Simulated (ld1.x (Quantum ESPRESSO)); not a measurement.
## revPBE PAW dataset for Ar (Z = 18), scalar-relativistic all-electron reference.

- Element: argon
- Generator: ld1.x (Quantum ESPRESSO) 7.5
- Type: PAW
- Functional: revPBE
- Relativity: scalar-relativistic
- Frozen core: [Ne]
- Valence charge: 8
- Reference configuration: 3s2 3p5 (charge +1)
- Partial waves: 3s (bound): rcut 0.85, rcutus 0.95 bohr; 3s channel at 2.05 Ry: rcut 0.85, rcutus 0.95 bohr; 3p (bound): rcut 1.05, rcutus 1.25 bohr; 3p channel at -0.85 Ry: rcut 1.05, rcutus 1.25 bohr
- Local potential: all-electron potential smoothed inside 0.80 bohr (lloc = -2)
- Core correction: Bessel-smoothed model core inside 0.45 bohr
- Augmentation charge: BG, radius 0.95 bohr

All-electron outer shells of the reference configuration (revPBE, scalar-relativistic, ld1.x):

```json
{"shell": "3s", "level (eV)": "-36.69", "outermost node (bohr)": "0.51", "outermost maximum (bohr)": "1.16"}
{"shell": "3p", "level (eV)": "-22.09", "outermost node (bohr)": "0.49", "outermost maximum (bohr)": "1.26"}
```

**Question.** Does this generation succeed?

**Answer.** No. ld1.x (Quantum ESPRESSO) 7.5 stopped with "new_paw_hamiltonian: negative rho": the spherical valence density built from the smooth waves and the augmentation charge turned negative at some radius.

Cost: the calculation behind this lasted 0.17 s of wall time on one thread (processor not recorded).
